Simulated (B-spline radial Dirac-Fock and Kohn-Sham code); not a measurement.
**Binding energies of Am⁷¹⁺**

System: americium as Am⁷¹⁺, 1s2 2s2 2p6 3s2 3p6 3d6; nuclear rms radius 5.9048 fm (A = 243).

The computed values come from a radial finite-basis atomic code: Dirac-Fock energy differences between relaxed states, corrected for Breit and QED terms. No correlation. Energies are counted from the vacuum level.

All terms are in eV, carry their sign (relaxation lowers the binding energy) and add up to the binding energy; ⟨r⟩ is the mean radius of the orbital in the initial state.

```csv
subshell,−ε (Koopmans),relaxation,Breit,self-energy,vacuum polarisation,binding energy,⟨r⟩ (bohr)
K,131318.7,-52.62,-535.66,-390.05,102.03,130442.3,0.013
L1,29256.1,-16.20,-68.65,-66.08,16.72,29121.9,0.054
L2,28438.5,-20.72,-111.91,-7.25,2.27,28300.9,0.043
L3,23894.4,-15.78,-57.83,-6.53,-0.42,23813.8,0.054
M1,10986.7,-2.38,-16.18,-16.85,4.25,10955.6,0.135
M2,10637.1,-3.04,-26.17,-2.51,0.68,10606.1,0.127
M3,9482.6,-2.15,-13.29,-2.14,-0.11,?,0.143
"M4,5",8874.9,-2.99,-9.15,0.32,-0.12,8862.9,0.127
```

Problem. Which binding energy belongs in the row of M3?

Solution. 9464.9 eV, the sum of the terms in that row (to rounding).

For the deepest level, K (1s), the Breit terms make up -0.411 % of the binding energy, QED -0.221 % and orbital relaxation -0.040 %.

Going to the tabulated ground configuration of the next ion removes an electron from M4,5 (3d), computed at 8862.9 eV. NIST lists 8770 ± 60 eV as the ionisation energy of this species (theoretical), -92.93 eV from the computed value. Where a p, d or f shell is open in either ion the computed value averages over both j values and all terms, while the table refers to the lowest levels; that difference holds spin-orbit splitting (largest in heavy or highly charged ions), term energies where several electrons share open shells, and correlation, and it can reach 10 % or more.
